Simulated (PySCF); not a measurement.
Level of theory: ωB97X-D3(BJ)/ma-def2-TZVP single points in PySCF, grid level 2; every species was optimised with PBE0-D3(BJ)/ma-def2-SVP. ωB97X-D3(BJ) is ωB97X-V with D3(BJ) in place of VV10. Zero-point energies come from unscaled PBE0-D3(BJ)/ma-def2-SVP harmonic frequencies.

Task: Rank by ionisation energy (adiabatic, 0 K with zero-point energy, eV), lowest first.
A. 1,2-ethanedithiol, `SCCS` (C2H6S2)
B. `C[C@H](F)CBr` (C3H6BrF)
C. selenophene, `c1cc[se]c1` (C4H4Se)
D. diphosphorus, `P#P` (P2)
E. `[AlH2][Cl]` (AlClH2)
F. hydrogen cyanide, `C#N` (CHN)

Result: C (8.69), A (9.32), D (10.41), B (10.59), E (10.85), F (13.45).

Others at the same level:
| molecule | ionisation energy (adiabatic, 0 K with zero-point energy, eV) |
| --- | --- |
| N,N-dimethylformamide, `CN(C)C=O` (C3H7NO) | 9.14 |
| diethylsilane, `CC[SiH2]CC` (C4H12Si) | 9.39 |
| `N#C/C=C/C#N` (C4H2N2) | 11.00 |

Cost: 9 timed runs behind this (inputs of 2 to 17 atoms) took 24 s to 36 min of wall time each (median 11 min), on one thread of various Arm Neoverse and Intel Xeon processors. The hosts were shared with other jobs, which can slow a run.
